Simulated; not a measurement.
The numbers below are computed, except where a source is named.
Species: the dubnium ion Db+. Configuration: [Rn] 5f14 6d2 7s2 (the NIST ground configuration).

Code: a radial shooting solver on a logarithmic mesh with Libxc functionals. Model: Dirac Kohn-Sham, LDA (Slater exchange, Perdew-Wang correlation), spin-unpolarised, spherical densities, finite nucleus; open shells are shared between the two j in proportion to 2j + 1; Fermi nuclear charge, rms radius 5.96 fm (estimated from 0.836 A^(1/3) + 0.57 fm).

Energy parts (hartree):
total: -39699.8939
kinetic: 53073.2822
electron-nucleus: -106617.9887
Hartree: 14442.5117
exchange-correlation: -597.6991

Orbitals (lengths in bohr, moments of r in powers of bohr):
orbital  occ.  eigenvalue (hartree)      <r>      <r^2>  small-component weight
1s1/2       2             -5915.539  0.01107  0.0001761                1.75e-01
2s1/2       2             -1165.828  0.04550   0.002531                4.24e-02
2p1/2       2             -1132.341  0.03593   0.001675                4.28e-02
2p3/2       4             -854.3908  0.04810   0.002826                3.38e-02
3s1/2       2             -306.5085   0.1196    0.01654                1.48e-02
3p1/2       2             -290.4966   0.1112    0.01458                1.48e-02
3p3/2       4             -224.2999   0.1329    0.02057                1.22e-02
3d3/2       4             -199.0624   0.1136    0.01517                1.21e-02
3d5/2       6             -186.8679   0.1197    0.01671                1.15e-02
4s1/2       2             -84.21318   0.2571    0.07488                5.65e-03
4p1/2       2             -76.57900   0.2532    0.07323                5.57e-03
4p3/2       4             -58.21196   0.2939    0.09817                4.53e-03
4d3/2       4             -46.19841   0.2863    0.09441                4.31e-03
4d5/2       6             -43.04275   0.2976     0.1018                4.09e-03
4f5/2       6             -27.20503   0.2782    0.08965                3.74e-03
4f7/2       8             -26.30356   0.2835    0.09296                3.65e-03
5s1/2       2             -20.43525   0.5159     0.2980                2.05e-03
5p1/2       2             -17.15978   0.5279     0.3134                1.94e-03
5p3/2       4             -12.16447   0.6119     0.4206                1.53e-03
5d3/2       4              -7.37635   0.6597     0.4942                1.30e-03
5d5/2       6              -6.64899   0.6873     0.5364                1.21e-03
6s1/2       2              -3.38957    1.113      1.383                5.23e-04
6p1/2       2              -2.34632    1.218      1.667                4.34e-04
6p3/2       4              -1.50568    1.483      2.477                2.91e-04
5f5/2       6              -1.24396   0.8879     0.9410                7.47e-04
5f7/2       8              -1.12103   0.9145      1.001                7.11e-04
7s1/2       2              -0.50063    2.894      9.390                7.38e-05
6d3/2     0.8              -0.43298    2.191      5.610                1.28e-04
6d5/2     1.2              -0.38281    2.351      6.470                1.09e-04

The highest occupied level is 6d5/2 at -10.417 eV. The density falls to 0.001 e/bohr^3 at r = 4.51 bohr. Summed over all electrons, <r^2> = 72.09 bohr^2, which gives a Langevin (diamagnetic) susceptibility term of -57.1 x 10^-6 cm^3/mol.

Timing: the calculation behind this took 0.19 s of wall time on one thread (processor not recorded).
